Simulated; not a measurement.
Total energies of `FC(F)(F)/C=C/c1ccc(/C=C/c2ccc(/C=C/c3ccc(/C=C/c4ccc(C(F)(F)F)cc4)cc3)cc2)cc1` from the program at PBE0-D4/def2-SVP, gas phase (1 Eh = 27.2114 eV = 2625.5 kJ/mol). The reference geometry is relaxed at PBE-D4/def2-SVP.

| state | geometry | energy (Eh) |
| --- | --- | --- |
| charge 0 singlet | reference | -1905.70879 |
| charge 1 doublet | reference | -1905.46319 |
| charge -1 doublet | reference | -1905.77683 |
| free F atom (doublet) | – | -99.54906 |
| free C atom (triplet) | – | -37.76066 |
| free H atom (doublet) | – | -0.50029 |

Single mean-field runs in def2-SVP are fitted with def2-universal-jkfit.

Q: Work out the vertical ionisation energy to the doublet.

A: E(charge 1 doublet) − E(charge 0 singlet) = -1905.46319 − (-1905.70879) = 0.24560 Eh = 6.68 eV. For comparison, −ε of the highest occupied level is 5.73 eV at this level, 0.95 eV less.

Q: Work out the vertical electron affinity, to the doublet.

A: E(charge 0 singlet) − E(charge -1 doublet) = -1905.70879 − (-1905.77683) = 0.06804 Eh = 1.85 eV. The basis lacks diffuse functions, which makes affinities too small.

Q: Give the fundamental gap IE − EA, the Mulliken electronegativity (IE + EA)/2 and the hardness (IE − EA)/2.

A: From the values in Eh: IE − EA = 0.24560 − 0.06804 = 0.17756 Eh = 4.83 eV; (IE + EA)/2 = 4.27 eV; (IE − EA)/2 = 2.42 eV. The HOMO–LUMO gap of the same run is 3.05 eV, 1.78 eV smaller than the fundamental gap.

Q: What is the binding energy per atom against free atoms?

A: Atoms: 6 × (-99.54906) + 34 × (-37.76066) + 24 × (-0.50029) = -1893.16376 Eh. Binding: -1893.16376 − (-1905.70879) = 12.54503 Eh = 341.37 eV, or 5.33 eV for each of 64 atoms (no zero-point energy, no counterpoise term).

Time and hardware: 3 timed runs behind this (PBE0-D4/def2-SVP single point; inputs of 64 atoms) took 6.5 to 20 s of wall time each, on one NVIDIA H100 GPU, with 2 threads of AMD EPYC 7R13. Launch command: `dft run in.yaml --threads 2 --pin off --events-out ev --progress --plain --max-ram 32768MiB --backend cuda --devices 0, --max-vram 18GiB`. The hosts and some GPUs were shared, so the times are rough. The program was a development build.
